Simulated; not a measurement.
cyclobutene (C$_{4}$H$_{6}$), singlet, geometry from GFN2-xTB; B3LYP/cc-pVDZ run with an electronic-structure code.

A correct input:

The program was given this input:
Input:
```yaml
crystal:
  periodic: [false, false, false]
  atoms:
    - {symbol: C, position_ang: [0.00522404, -0.65803470, 0.81160491]}
    - {symbol: C, position_ang: [0.00258559, 0.67078963, 0.80110802]}
    - {symbol: C, position_ang: [-0.00181609, -0.78077129, -0.68679068]}
    - {symbol: C, position_ang: [-0.00489486, 0.76981077, -0.69903932]}
    - {symbol: H, position_ang: [0.01043100, -1.40624811, 1.58354624]}
    - {symbol: H, position_ang: [0.00479724, 1.43111936, 1.56113280]}
    - {symbol: H, position_ang: [-0.89062366, -1.24422161, -1.11243761]}
    - {symbol: H, position_ang: [0.88461218, -1.24076490, -1.12106160]}
    - {symbol: H, position_ang: [0.87971347, 1.22640274, -1.14055069]}
    - {symbol: H, position_ang: [-0.89552237, 1.22294603, -1.13192670]}
basis:
  gaussian:
    orbitals: cc-pVDZ
hamiltonian:
  xc: b3lyp
```

It converges to -155.97814 Eh.

Edit:
```diff
-    - {symbol: H, position_ang: [0.00479724, 1.43111936, 1.56113280]}
+    - {symbol: H, position_ang: [0.00324909, 0.89888855, 1.02911545]}
```

Task: What does the program do after this edit?

Result: Two atoms were placed far too close. The run ends without an error, but with the wrong result: -152.97444 Eh against -155.97814 Eh for the correct input (3.00 Eh).

Edit:
Input:
```diff
   gaussian:
-    orbitals: cc-pVDZ
+  orbitals: cc-pVDZ
 hamiltonian:
```

Task: What does the program do after this edit?

Result: The block under gaussian lost its indent. The program stops before any SCF cycle: `Error: YAML parse error: error: line 15 column 11: 'gaussian:' is empty; name the basis at 'orbitals', or remove the key`.

Edit:
```diff
   xc: b3lyp
+magnetization: {spin_polarized: true, initial_magnetization: 1}
```

Task: Predict the outcome of the edited job.

Result: initial_magnetization was given the multiplicity, not the unpaired electrons. The program stops before any SCF cycle: `Error: a molecule whose nuclei and cores have a total charge of 30 cannot have a net charge of 0 together with 1 unpaired electrons`.
